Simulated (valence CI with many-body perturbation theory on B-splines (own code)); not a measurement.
## Rf LXXXIV: what each term of the Hamiltonian does

Computed by valence CI with perturbative core correlation (CI+MBPT): three valence electrons over a frozen Dirac-Fock core [Ar], radial functions for each j: 9 s, 9 p, 10 d, 8 f, 5 g, 3 h, 1 i, with the one-electron correlation potential Σ1, the two-electron term Σ2, the three-electron term Σ3, Breit, model QED; selected CI, second order for the rest (own B-spline code, finite nucleus).

No measured spectrum was set against this ion. As an estimate, large intervals hold to a few tenths of a per cent, small ones and those within an open d or f shell to about a per cent. The list stops below the first excitations out of the core. Only levels of the ground parity were solved; by the run's estimate the other parity begins above the list, which can be wrong where configurations are misplaced.

Each rung adds one term. CI alone is the Dirac-Coulomb CI over the frozen core; QED comes last and gives the full result, which names the levels. Energies are above (3d3/2^3) J=3/2 on the same rung, in cm⁻¹.

Levels are named by their leading jj configuration (3d3/2^4 stands for four electrons in 3d with j = 3/2), which in mixed levels can hold well under half, so a name can repeat and another be missing.

```
                Level  CI alone     + Σ1     + Σ2     + Σ3  + Breit     Full
(3d3/2^2 3d5/2) J=5/2   2857060  2863500  2870060  2870120  2813950  2820550
(3d3/2^2 3d5/2) J=3/2   2924390  2930830  2935200  2936220  2887750  2894330
(3d3/2^2 3d5/2) J=9/2   2992560  2999020  3005530  3005440  2908910  2915500
(3d3/2^2 3d5/2) J=7/2   3002790  3009260  3014230  3014270  2931160  2937770
(3d3/2^2 3d5/2) J=1/2   2998060  3004510  3006940  3008290  2953560  2960150
```

Question: How does the ionisation energy move along the ladder, and which term matters most?

Answer: CI alone 11973, + Σ1 11976, + Σ2 11982, + Σ3 11982, + Breit 11965, + QED 11966 eV. The largest step is Breit, -17 eV. NIST lists 11960 ± 190 eV (theoretical).

The calculation behind this took 24 s (wall time) on one thread of Arm Neoverse V2. The host was shared, so the time is rough.
